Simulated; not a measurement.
The same group exchange along the group V, Nb, Ta.

Calculated with an electronic-structure code (gas phase, PBE0-D4/def2-TZVP geometries, no zero-point term in ΔE). CCSD(T)/CBS adds triple-zeta CCSD(T) − MP2 to the extrapolated MP2 energy (def2 sets, frozen cores). Functionals use def2-TZVPP. Elements past krypton have def2 core potentials. For Nb, Ta, V outer-core shells are correlated without core-valence functions, which leaves a few kJ/mol of doubt a bond. Scalar relativity is left out up to krypton. One conformer a species, not always the lowest.

```csv
reaction,CCSD(T)/CBS(def2) (kJ/mol)
`[NH]=[V]([NH2])([NH2])[OH]` + `CCC(C)N` → `[NH]=[V]([NH2])([NH2])[NH2]` + `CCC(C)O`,51
`[NH]=[Nb]([NH2])([NH2])[OH]` + `CCC(C)N` → `[NH]=[Nb]([NH2])([NH2])[NH2]` + `CCC(C)O`,?
`[NH]=[Ta]([NH2])([NH2])[OH]` + `CCC(C)N` → `[NH]=[Ta]([NH2])([NH2])[NH2]` + `CCC(C)O`,63
```

(1) Fill in the missing values. (Estimate.)

Largest T1 diagnostic: 0.032, for `[NH]=[V]([NH2])([NH2])[NH2]`, so its coupled-cluster energy is less sure.

Answers

(1) The calculation gave: `[NH]=[Nb]([NH2])([NH2])[OH]` + `CCC(C)N` → `[NH]=[Nb]([NH2])([NH2])[NH2]` + `CCC(C)O`: +63.5 kJ/mol.

Wall-clock times of runs on species here: CCSD(T)/def2-TZVPP single point (8 runs), 9 s to 11 min each. They ran on 2 to 4 threads of various AMD EPYC, Arm Neoverse and Intel Xeon processors (where recorded), plus one NVIDIA H100 GPU for 3 of the runs. Some shared hosts and GPUs; development build.
